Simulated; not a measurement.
Species: Sg. Configuration: [Rn] 5f14 6d4 7s2 (the NIST ground configuration).

Calculated with a radial shooting solver on a logarithmic mesh with Libxc functionals: Dirac Kohn-Sham, exchange-only B88, spin-unpolarised, spherical densities, finite nucleus; open shells fill j = l - 1/2 first; Fermi nuclear charge, rms radius 5.97 fm (estimated from 0.836 A^(1/3) + 0.57 fm).

Energy parts (hartree):
part                    energy
total              -40741.3919
kinetic             54961.2993
electron-nucleus  -109886.7635
Hartree             14808.6077
exchange             -624.5354

Orbitals (lengths in bohr, moments of r in powers of bohr; <r^-3> diverges for s and p1/2):
orbital  occ.  eigenvalue (hartree)  <r^-3>      <r>  small-component weight
1s1/2       2             -6068.267       -  0.01088                1.79e-01
2s1/2       2             -1200.675       -  0.04470                4.35e-02
2p1/2       2             -1166.516       -  0.03522                4.40e-02
2p3/2       4             -873.5347   59910  0.04757                3.45e-02
3s1/2       2             -316.2842       -   0.1176                1.52e-02
3p1/2       2             -299.9290       -   0.1093                1.53e-02
3p3/2       4             -229.9943   15850   0.1313                1.25e-02
3d3/2       4             -204.3344    2860   0.1122                1.24e-02
3d5/2       6             -191.5848    1995   0.1184                1.17e-02
4s1/2       2             -87.14270       -   0.2528                5.83e-03
4p1/2       2             -79.31533       -   0.2488                5.74e-03
4p3/2       4             -59.84313    4517   0.2898                4.66e-03
4d3/2       4             -47.58067   788.6   0.2820                4.44e-03
4d5/2       6             -44.26185   531.9   0.2934                4.20e-03
4f5/2       6             -28.11596   141.7   0.2738                3.85e-03
4f7/2       8             -27.16363   129.7   0.2791                3.76e-03
5s1/2       2             -21.04661       -   0.5066                2.12e-03
5p1/2       2             -17.67358       -   0.5179                2.01e-03
5p3/2       4             -12.36051    1223   0.6017                1.58e-03
5d3/2       4              -7.43701   187.9   0.6469                1.35e-03
5d5/2       6              -6.66515   123.9   0.6740                1.26e-03
5f5/2       6              -1.06878   21.11   0.8547                7.99e-04
5f7/2       8              -0.93307   18.79   0.8794                7.62e-04
6s1/2       2              -3.22420       -    1.085                5.53e-04
6p1/2       2              -2.13365       -    1.185                4.61e-04
6p3/2       4              -1.21928   192.4    1.453                3.06e-04
6d3/2       4              -0.11656   12.43    2.324                1.21e-04
6d5/2       0              -0.06987   6.921    2.629                9.61e-05
7s1/2       2              -0.21280       -    3.081                6.28e-05
7p1/2       0              -0.05560       -    4.417                2.87e-05

The highest occupied level is 6d3/2 at -3.172 eV. The electron density at the nucleus is 2.053e+07 e/bohr^3. For comparison, the ionisation energy in NIST's Atomic Spectra Database is 7.8 eV (semi-empirical). In exact Kohn-Sham theory the highest level is minus the ionisation energy, but local and semilocal functionals leave it too shallow, through self-interaction and a potential that decays too fast; potentials with the right tail come closer.

Beside tabulated values, note that spin-unpolarised runs miss the spin-polarisation part of the exchange energy of open shells.

Cost: the calculation behind this took 0.32 s of wall time on one thread (processor not recorded).
